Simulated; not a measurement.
Valence configurations of Db III (all share [Rn]). Method: non-relativistic Kohn-Sham, PBEsol, spin-polarised, spherical densities, point nucleus; open shells are filled with parallel spins first (spin-orbit coupling, left out, can overturn this in heavy ions); relativity is left out, which matters for an element this heavy; computed with a radial shooting solver on a logarithmic mesh with Libxc functionals. Energies are relative to 5f14 6d2 7s1; eigenvalues in eV for spin up.

| valence | E (eV) | moment (Bohr magnetons) | e(5f) | e(6d) | e(7p) | e(7s) |
|---|---|---|---|---|---|---|
| 5f14 6d3 | -4.003 | 3 | -50.804 | -19.392 | - | - |
| 5f14 6d2 7s1 | 0.000 | 3 | -54.164 | -21.639 | - | -17.289 |
| 5f14 6d2 7s0.5 7p0.5 | 2.192 | 3 | -54.635 | -22.008 | -13.162 | -17.540 |
| 5f14 6d2 7p1 | 4.377 | 3 | -55.104 | -22.369 | -13.421 | - |
| 5f14 6d1 7s2 | 5.930 | 1 | -57.624 | -23.586 | - | -18.126 |
| 5f14 6d1 7s1 7p1 | 9.330 | 3 | -58.473 | -24.498 | -14.558 | -19.167 |
| 5f14 7s1 7p2 | 19.906 | 3 | -62.751 | - | -15.968 | -20.818 |
| 5f13 6d3 7s0.5 7p0.5 | 36.645 | 5 | -61.356 | -23.757 | -13.494 | -18.067 |
| 5f13 6d2 7s1 7p1 | 45.169 | 5 | -65.294 | -26.381 | -14.888 | -19.707 |
| 5f13 6d2 7p2 | 49.985 | 5 | -66.184 | -27.079 | -15.330 | - |

NIST lists [Rn] 5f14 6d2 7s1 as the ground configuration; this level of theory puts 5f14 6d3 lower, by 4.003 eV. The energies are those of spherical high-spin densities, not of single terms. Relativity is left out, which favours d and f over s occupation in heavy atoms.

Cost: 10 timed runs behind this took 0.29 to 0.33 s of wall time each (median 0.31 s), on one thread (processor not recorded).
